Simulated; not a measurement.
Gas-phase electronic energies from the program, PBE0-D4/def2-TZVP geometries. CCSD(T)/CBS adds triple-zeta CCSD(T) − MP2 to the extrapolated MP2 energy (def2 sets, frozen cores). DFT in def2-TZVPP. Elements past krypton have def2 core potentials. For Hf, Se, Ta outer-core shells are correlated without core-valence functions, which leaves a few kJ/mol of doubt a bond. Scalar relativity is left out up to krypton. Each species was taken in one conformer, which may not be the lowest.

Consider the redistribution: `[OH][Ta]([OH])([OH])([OH])[Cl]` + `C[N](C)[Hf]([F])([SeH])[N](C)C` → `C[N](C)[Ta]([OH])([OH])([OH])[OH]` + `C[N](C)[Hf]([F])([Cl])[SeH]`.

```csv
level,ΔE (kcal/mol)
B97M-V,-3.9
r2SCAN0-D4,-3.8
CCSD(T)/def2-SVP,-5.7
CCSD/def2-TZVPP,-4.9
```

**Question.** What does CCSD(T)/CBS give? (An estimate is asked.)

**Answer.** The calculation gave: -4.5 kcal/mol. The listed levels differ from it by 0.6, 0.7, -1.2, -0.4 kcal/mol.

Largest T1 diagnostic among the species: 0.018.

At CCSD(T), def2-SVP lies −1.3 kcal/mol from the extrapolated value and def2-TZVPP −0.4 kcal/mol. Leaving LDA and LC-ωPBE aside and taking each functional with its dispersion term where it has one, the values, not all of them listed here, spread over 1.7 kcal/mol, from B2PLYP to revPBE-D4. LDA lies +0.8 kcal/mol from PBE without D4.

CCSD(T)/CBS has its own doubt, a few kJ/mol and more with outer-core shells, so smaller differences from it don't rank the levels.

Wall-clock times of runs on species here (10 to 22 atoms): LC-wPBE/def2-TZVPP single point (4 runs), 3.4 to 10 s each on 2 to 4 threads, plus one NVIDIA H100 GPU for 3 of the runs; PBE0-D4/def2-TZVP vibrational analysis (2 runs), 2.6 to 3.2 min each on 2 to 4 threads, plus one NVIDIA H100 GPU for one of the runs. They ran on AMD EPYC 7R13 or Arm Neoverse V2 (where recorded). Some hosts and some GPUs were shared, so the times are rough. The program was a development build.
